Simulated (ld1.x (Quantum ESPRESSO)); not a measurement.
## Md: TM pseudisation with PBE, fully relativistic reference atom.

ld1.x (Quantum ESPRESSO) 7.5 was run on this input:

```
&input
   title='Md', zed=101., rel=2, dft='PBE', iswitch=3,
   config='[Rn] 5f12 6d0 7s0 7p0', rel_dist='average',
   nld=5, rlderiv=2.90, eminld=-9.0, emaxld=5.0, deld=0.04
 /
 &inputp
   pseudotype=2, tm=.true., lloc=0,
   nlcc=.true., rcore=1.00,
   file_pseudopw='Md.UPF', file_wfcaegen='ae.wfc', file_wfcncgen='nc.wfc', file_beta='beta', file_chi='chi'
 /
3
6P  2  1   6.00   0.00  2.05  2.05  0.0
6D  3  2   0.00   0.00  2.65  2.65  0.0
6S  1  0   2.00   0.00  1.70  1.70  0.0
 &test
   configts(1)='6s2 6p6 6d0 7s0 7p0'
 /
```

Command:

```bash
ld1.x < Md.in > Md.out
```

Output (shortened: banner, matrices, multipoles, cross overlaps and the repeated all-electron block are left out):

```
Program LD1 v.7.5
     --------------------------- All-electron run ----------------------------

     Md
     dirac relativistic calculation

     atomic number is101.00
     dft =PBE   lsd =0 sic =0 latt =0  beta=0.20 tr2=1.0E-14
     Exchange-correlation= PBE
                           (   1   4   3   4   0   0   0)
     mesh =1299 r(mesh) = 100.47204 a.u. xmin = -7.00 dx = 0.01250
     1 Ry =  13.60569312 eV, c = 137.03599908

     n l j   nl                  e(Ry)          e(Ha)          e(eV)
     Spin orbit split results
     1 0 0.5 1S 1( 2.00)    -10750.8804     -5375.4402   -146273.1799
     2 0 0.5 2S 1( 2.00)     -2084.4704     -1042.2352    -28360.6649
     2 1 0.5 2P 1( 2.00)     -2014.3718     -1007.1859    -27406.9248
     2 1 1.5 2P 1( 4.00)     -1560.8760      -780.4380    -21236.8003
     3 0 0.5 3S 1( 2.00)      -542.7507      -271.3753     -7384.4994
     3 1 0.5 3P 1( 2.00)      -511.1898      -255.5949     -6955.0909
     3 1 1.5 3P 1( 4.00)      -404.1390      -202.0695     -5498.5910
     4 0 0.5 4S 1( 2.00)      -147.0043       -73.5021     -2000.0950
     4 1 0.5 4P 1( 2.00)      -132.4627       -66.2313     -1802.2467
     4 1 1.5 4P 1( 4.00)      -103.2700       -51.6350     -1405.0600
     3 2 1.5 3D 1( 4.00)      -356.6820      -178.3410     -4852.9058
     3 2 2.5 3D 1( 6.00)      -336.3277      -168.1639     -4575.9720
     5 0 0.5 5S 1( 2.00)       -35.5813       -17.7906      -484.1080
     5 1 0.5 5P 1( 2.00)       -29.5733       -14.7866      -402.3649
     5 1 1.5 5P 1( 4.00)       -21.9456       -10.9728      -298.5844
     4 2 1.5 4D 1( 4.00)       -80.9569       -40.4785     -1101.4750
     4 2 2.5 4D 1( 6.00)       -75.8178       -37.9089     -1031.5540
     6 0 0.5 6S 1( 2.00)        -6.7185        -3.3593       -91.4100
     5 2 1.5 5D 1( 4.00)       -13.3110        -6.6555      -181.1055
     5 2 2.5 5D 1( 6.00)       -12.1875        -6.0938      -165.8198
     4 3 2.5 4F 1( 6.00)       -46.4155       -23.2077      -631.5149
     4 3 3.5 4F 1( 8.00)       -44.9794       -22.4897      -611.9754
     6 1 0.5 6P 1( 2.00)        -4.9034        -2.4517       -66.7138
     6 1 1.5 6P 1( 4.00)        -3.6767        -1.8384       -50.0247
     5 3 2.5 5F 1( 5.14)        -2.6972        -1.3486       -36.6967
     5 3 3.5 5F 1( 6.86)        -2.5303        -1.2652       -34.4269
     6 2 1.5 6D 1( 0.00)        -1.7824        -0.8912       -24.2512
     6 2 2.5 6D 1( 0.00)        -1.6965        -0.8482       -23.0816
     7 0 0.5 7S 1( 0.00)        -1.8282        -0.9141       -24.8739
     7 1 0.5 7P 1( 0.00)        -1.4208        -0.7104       -19.3313
     7 1 1.5 7P 1( 0.00)        -1.2240        -0.6120       -16.6532
     Averaged results
     1 0     1S 1( 2.00)    -10750.8804     -5375.4402   -146273.1799
     2 0     2S 1( 2.00)     -2084.4704     -1042.2352    -28360.6649
     2 1     2P 1( 6.00)     -1712.0413      -856.0206    -23293.5084
     3 0     3S 1( 2.00)      -542.7507      -271.3753     -7384.4994
     3 1     3P 1( 6.00)      -439.8226      -219.9113     -5984.0910
     4 0     4S 1( 2.00)      -147.0043       -73.5021     -2000.0950
     4 1     4P 1( 6.00)      -113.0009       -56.5004     -1537.4556
     3 2     3D 1(10.00)      -344.4694      -172.2347     -4686.7456
     5 0     5S 1( 2.00)       -35.5813       -17.7906      -484.1080
     5 1     5P 1( 6.00)       -24.4881       -12.2441      -333.1779
     4 2     4D 1(10.00)       -77.8735       -38.9367     -1059.5224
     6 0     6S 1( 2.00)        -6.7185        -3.3593       -91.4100
     5 2     5D 1(10.00)       -12.6369        -6.3185      -171.9341
     4 3     4F 1(14.00)       -45.5948       -22.7974      -620.3495
     6 1     6P 1( 6.00)        -4.0856        -2.0428       -55.5877
     5 3     5F 1(12.00)        -2.6018        -1.3009       -35.3997
     6 2     6D 1( 0.00)        -1.7309        -0.8654       -23.5494
     7 0     7S 1( 0.00)        -1.8282        -0.9141       -24.8739
     7 1     7P 1( 0.00)        -1.2896        -0.6448       -17.5459

     final scf error:  5.6E-15 reached in  31 iterations

     Etot =  -71712.632417 Ry,  -35856.316208 Ha, -975700.069703 eV

     Ekin =   93770.223221 Ry,   46885.111610 Ha, 1275808.881219 eV
     Encl = -190490.306747 Ry,  -95245.153373 Ha,-2591752.656501 eV
     Eh   =   26151.134647 Ry,   13075.567324 Ha,  355804.312828 eV
     Exc  =   -1143.683538 Ry,    -571.841769 Ha,  -15560.607249 eV

     normalization and overlap integrals

     s(1S/1S) =  1.000000  <r> =   0.0118  <r2> =    0.0002  r(max) =   0.0067
     s(2S/2S) =  1.000000  <r> =   0.0485  <r2> =    0.0029  r(max) =   0.0417
     s(2P/2P) =  1.000000  <r> =   0.0387  <r2> =    0.0019  r(max) =   0.0297
     s(2P/2P) =  1.000000  <r> =   0.0503  <r2> =    0.0031  r(max) =   0.0392
     s(3S/3S) =  1.000000  <r> =   0.1271  <r2> =    0.0187  r(max) =   0.1191
     s(3P/3P) =  1.000000  <r> =   0.1188  <r2> =    0.0166  r(max) =   0.1091
     s(3P/3P) =  1.000000  <r> =   0.1395  <r2> =    0.0226  r(max) =   0.1284
     s(4S/4S) =  1.000000  <r> =   0.2741  <r2> =    0.0850  r(max) =   0.2618
     s(4P/4P) =  1.000000  <r> =   0.2712  <r2> =    0.0839  r(max) =   0.2586
     s(4P/4P) =  1.000000  <r> =   0.3103  <r2> =    0.1094  r(max) =   0.2967
     s(3D/3D) =  1.000000  <r> =   0.1196  <r2> =    0.0168  r(max) =   0.0988
     s(3D/3D) =  1.000000  <r> =   0.1255  <r2> =    0.0184  r(max) =   0.1038
     s(5S/5S) =  1.000000  <r> =   0.5558  <r2> =    0.3457  r(max) =   0.5339
     s(5P/5P) =  1.000000  <r> =   0.5723  <r2> =    0.3681  r(max) =   0.5474
     s(5P/5P) =  1.000000  <r> =   0.6542  <r2> =    0.4807  r(max) =   0.6203
     s(4D/4D) =  1.000000  <r> =   0.3037  <r2> =    0.1062  r(max) =   0.2822
     s(4D/4D) =  1.000000  <r> =   0.3148  <r2> =    0.1139  r(max) =   0.2930
     s(6S/6S) =  1.000000  <r> =   1.2163  <r2> =    1.6527  r(max) =   1.1161
     s(5D/5D) =  1.000000  <r> =   0.7131  <r2> =    0.5775  r(max) =   0.6521
     s(5D/5D) =  1.000000  <r> =   0.7408  <r2> =    0.6233  r(max) =   0.6770
     s(4F/4F) =  1.000000  <r> =   0.2971  <r2> =    0.1025  r(max) =   0.2429
     s(4F/4F) =  1.000000  <r> =   0.3024  <r2> =    0.1060  r(max) =   0.2490
     s(6P/6P) =  1.000000  <r> =   1.3454  <r2> =    2.0334  r(max) =   1.2031
     s(6P/6P) =  1.000000  <r> =   1.5990  <r2> =    2.8717  r(max) =   1.4154
     s(5F/5F) =  1.000000  <r> =   1.0199  <r2> =    1.2568  r(max) =   0.7964
     s(5F/5F) =  1.000000  <r> =   1.0518  <r2> =    1.3412  r(max) =   0.8064
     s(6D/6D) =  1.000000  <r> =   2.2358  <r2> =    5.7004  r(max) =   1.8634
     s(6D/6D) =  1.000000  <r> =   2.3402  <r2> =    6.2341  r(max) =   1.9589
     s(7S/7S) =  1.000000  <r> =   2.8906  <r2> =    9.2650  r(max) =   2.6442
     s(7P/7P) =  1.000000  <r> =   3.3256  <r2> =   12.2826  r(max) =   3.0722
     s(7P/7P) =  1.000000  <r> =   3.7710  <r2> =   15.8020  r(max) =   3.4812

     ------------------------ End of All-electron run ------------------------

     --------------------- Generating NC pseudopotential ---------------------

      Generating local pot.: lloc=0, matching radius rcloc =   1.7000

      Computing core charge for nlcc:

       r > 1.01 : true rho core
       r < 1.01 : rho core = a sin(br)/r    a=  37.91  b=   2.55

      Integrated core pseudo-charge :  22.75

     Fully relativistic calculation: |psi|^2

     Wfc 6P LC norm =  0.99965034 SC norm =  0.00034964 missing  0.00000003

     Wfc 6P LC norm =  0.99975527 SC norm =  0.00024441 missing  0.00000031

     Wfc 6D LC norm =  0.99988292 SC norm =  0.00011696 missing  0.00000012

     Wfc 6D LC norm =  0.99989395 SC norm =  0.00010238 missing  0.00000367

      Wfc   6P  rcut= 2.034  Using Troullier-Martins method

      Wfc   6P  rcut= 2.034  Using Troullier-Martins method

      Wfc   6D  rcut= 2.677  Using Troullier-Martins method

      Wfc   6D  rcut= 2.677  Using Troullier-Martins method

     ------------------- End of pseudopotential generation -------------------

     Computing logarithmic derivative in   2.90417
     Computing logarithmic derivative in   2.90417
     Computing the partial wave expansion
       no projector for channel:   0
     R is outside the sphere for l=    1 j= 0.50
     R is outside the sphere for l=    1 j= 1.50
     R is outside the sphere for l=    2 j= 1.50
     R is outside the sphere for l=    2 j= 2.50

     ---------------------- Testing the pseudopotential ----------------------

     Md
     dirac relativistic calculation

     atomic number is101.00   valence charge is 11.00
     dft =PBE   lsd =0 sic =0 latt =0  beta=0.20 tr2=1.0E-14
     mesh =1299 r(mesh) = 100.47204 xmin = -7.00 dx = 0.01250

     n l  j  nl             e AE (Ry)       e PS (Ry)    De AE-PS (Ry)
     1 0 0.5 6S   1( 2.00)       -6.71851       -6.71851        0.00000
     2 1 0.5 6P   1( 2.00)       -4.90338       -4.90338       -0.00000
     2 1 1.5 6P   1( 4.00)       -3.67675       -3.67675        0.00001
     3 2 1.5 6D   1( 0.00)       -1.78243       -1.78243       -0.00000
     3 2 2.5 6D   1( 0.00)       -1.69647       -1.69647        0.00000
     2 0 0.5 7S   1( 0.00)       -1.82820       -1.92587        0.09767  !
     3 1 0.5 7P   1( 0.00)       -1.42082       -1.41148       -0.00934  !
     3 1 1.5 7P   1( 0.00)       -1.22399       -1.23656        0.01257  !

     eps = 9.5E-15  iter = 11

     Etot =  -71712.632417 Ry,  -35856.316208 Ha, -975700.069703 eV
     Etotps =  -126.277953 Ry,     -63.138976 Ha,   -1718.099071 eV

     Ekin =      18.698402 Ry,       9.349201 Ha,     254.404726 eV
     Encl =    -125.796182 Ry,     -62.898091 Ha,   -1711.544245 eV
     Ehrt =      40.062240 Ry,      20.031120 Ha,     545.074539 eV
     Ecxc =     -63.207400 Ry,     -31.603700 Ha,    -859.980481 eV
     (Ecc =     -49.308735 Ry,     -24.654368 Ha,    -670.879523 eV)
     Epseu=       3.964987 Ry,       1.982493 Ha,      53.946391 eV

     ---------------------- End of pseudopotential test ----------------------
```

Note: ghost state, extra bound levels that the all-electron valence spectrum of the same l lacks: p1/2 at -526.7 eV. A true bound ghost makes a file unfit for plane-wave use.

Generation and configuration tests took about 3 s on one core of a shared server CPU.
